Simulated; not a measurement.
All-electron atom: neutral rutherfordium in [Rn] 5f14 6d2 7s2 (the NIST ground configuration).

All-electron calculation, Dirac Kohn-Sham, BLYP, spin-unpolarised, spherical densities, point nucleus; open shells fill j = l - 1/2 first. Program: a radial shooting solver on a logarithmic mesh with Libxc functionals.

Energy parts (hartree):
total: -38780.5883
kinetic: 52047.7975
electron-nucleus: -104378.0408
Hartree: 14158.1668
exchange-correlation: -608.5117

Orbitals (lengths in bohr, moments of r in powers of bohr):
orbital  occ.  eigenvalue (hartree)   <1/r>
1s1/2       2             -5798.904   158.3
2s1/2       2             -1137.609   41.25
2p1/2       2             -1100.039   40.98
2p3/2       4             -834.9991   26.31
3s1/2       2             -297.8496   14.67
3p1/2       2             -281.0034   14.52
3p3/2       4             -217.9894   10.61
3d3/2       4             -193.1138   10.51
3d5/2       6             -181.4481   9.847
4s1/2       2             -81.11610   6.268
4p1/2       2             -73.30983   6.136
4p3/2       4             -55.90399   4.801
4d3/2       4             -44.09069   4.631
4d5/2       6             -41.09011   4.396
4f5/2       6             -25.52583   4.168
4f7/2       8             -24.67327   4.079
5s1/2       2             -19.18491   2.861
5p1/2       2             -15.90393   2.740
5p3/2       4             -11.23387   2.223
5d3/2       4              -6.56206   2.007
5d5/2       6              -5.88262   1.909
6s1/2       2              -2.80142   1.195
6p1/2       2              -1.78934   1.067
6p3/2       4              -1.04025  0.8375
5f5/2       6              -0.65696   1.425
5f7/2       8              -0.54754   1.380
7s1/2       2              -0.20395  0.3816
6d3/2       2              -0.08356  0.4875
6d5/2       0              -0.05319  0.4321

The highest occupied level is 6d3/2 at -2.274 eV. The density falls to 0.001 e/bohr^3 at r = 4.96 bohr. Summed over all electrons, <r^2> = 87.89 bohr^2, which gives a Langevin (diamagnetic) susceptibility term of -69.6 x 10^-6 cm^3/mol.

Run time: the run behind this took 0.33 s on one thread (processor not recorded).
